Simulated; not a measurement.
Reactions of `CC(O)=CBr`.

Isolated molecules relaxed with PBE0-D4/def2-TZVP; ΔE leaves out vibrations. CBS: MP2 limit from def2 TZ/QZ plus the TZ coupled-cluster correction, frozen cores. This one scheme is used for every species, atoms too. Double bonds are as drawn, so ΔE can hold a change between cis and trans. DFT in def2-TZVPP. Open shells (•) are unrestricted, without spin–orbit coupling. Spin–orbit coupling would lower the free atoms: a little for C, O; clearly for Br. Bonds to Br are less sure, by a few kJ/mol each and by 10 to 20 or more in all where they break to atoms, as the def2 sets lack core-valence functions. Scalar relativity is left out up to krypton. One conformer a species, not always the lowest.

```tsv
reaction	PBE-D4 (kJ/mol)	CCSD(T)/CBS(def2) (kJ/mol)
`C/C(O)=C/Br` → `O/C=C\CBr`	27	25
`C/C(O)=C/Br` → Br• + 3 C• + 5 H• + O•	4052	3924
`C/C(O)=C/Br` + CH₄ → `CC(C)=CBr` + H₂O	5	-12
`C/C(O)=C/Br` + HCl → `C/C(O)=C/Cl` + HBr	6	9
`C/C(O)=C/Br` + H–F → `C/C(F)=C/Br` + H₂O	30	32
`C/C(O)=C/Br` + H₂ → `C=C(C)O` + HBr	-52	-62
`C/C(O)=C/Br` + H–F → `O/C(F)=C\Br` + CH₄	35	53
`C/C(O)=C/Br` → `C=C(Br)OC`	77	79
```

Largest T1 diagnostic: 0.012, for `C/C(O)=C/Cl`.

Wall times of runs on species here (2 to 12 atoms): PBE-D4/def2-TZVPP single point (14 runs), 0.1 to 6 s each; CCSD(T)/def2-TZVPP single point (14 runs), 0.1 s to 7.5 min each. They ran on 2 to 4 threads of various AMD EPYC, Arm Neoverse and Intel Xeon processors (where recorded). Some hosts were shared with other jobs. The program was a development build.
